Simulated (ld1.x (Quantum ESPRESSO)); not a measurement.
# Cutoff test, molybdenum (Mo), TM

ld1.x (Quantum ESPRESSO) 7.5 input, shortened:

```
&input
   title='Mo', zed=42., rel=1, dft='PBE', iswitch=3,
   config='[Kr] 4d4 5s0 5p0'
 /
 &inputp
   pseudotype=2, tm=.true., lloc=1,
   nlcc=.true., rcore=1.55
 /
3
5S  1  0   0.00   0.00  2.65  2.65  0.0
4D  3  2   4.00   0.00  1.60  1.60  0.0
5P  2  1   0.00   0.00  3.30  3.30  0.0
 &test
   configts(1)='4d4 5s0 5p0'
 /
```

The pseudo-atom Hamiltonian at the reference potential is diagonalised in spherical Bessel functions j_l(qr) that vanish at 20 bohr, with q² up to the cutoff. All-electron valence levels (Ry): 5s -1.3012, 4d -1.5307, 5p -0.9326.

Task: How do the lowest levels (Ry) of each channel move with the cutoff, and are there ghosts?

Result:

```json
{"cutoff (Ry)": "8", "s #1": "-1.2964", "d #1": "-0.7787", "p #1": "-0.9323", "p #2": "-0.3920", "f #1": "-0.2951", "Σ f·Δε (mRy)": "3008.3"}
{"cutoff (Ry)": "15", "s #1": "-1.3007", "d #1": "-1.1540", "p #1": "-0.9326", "p #2": "-0.3921", "f #1": "-0.2952", "Σ f·Δε (mRy)": "1506.8"}
{"cutoff (Ry)": "21", "s #1": "-1.3010", "d #1": "-1.4063", "p #1": "-0.9326", "p #2": "-0.3921", "f #1": "-0.2952", "Σ f·Δε (mRy)": "497.7"}
{"cutoff (Ry)": "35", "s #1": "-1.3012", "d #1": "-1.5210", "p #1": "-0.9326", "p #2": "-0.3921", "f #1": "-0.2952", "Σ f·Δε (mRy)": "39.2"}
{"cutoff (Ry)": "45", "s #1": "-1.3012", "d #1": "-1.5297", "p #1": "-0.9326", "p #2": "-0.3921", "f #1": "-0.2952", "Σ f·Δε (mRy)": "4.3"}
{"cutoff (Ry)": "60", "s #1": "-1.3012", "d #1": "-1.5307", "p #1": "-0.9326", "p #2": "-0.3921", "f #1": "-0.2952", "Σ f·Δε (mRy)": "0.2"}
{"cutoff (Ry)": "400", "s #1": "-1.3012", "d #1": "-1.5307", "p #1": "-0.9326", "p #2": "-0.3921", "f #1": "-0.2952", "Σ f·Δε (mRy)": "0.0"}
```

Result: no extra level below or beside the all-electron valence levels (s, d, p, f tested); 10 mRy is reached at 45 Ry and 1 mRy at 50 Ry.

Its largest configuration-test error is -1203 meV.

Run time: the calculation behind this took 1.4 s of wall time on one thread (processor not recorded).
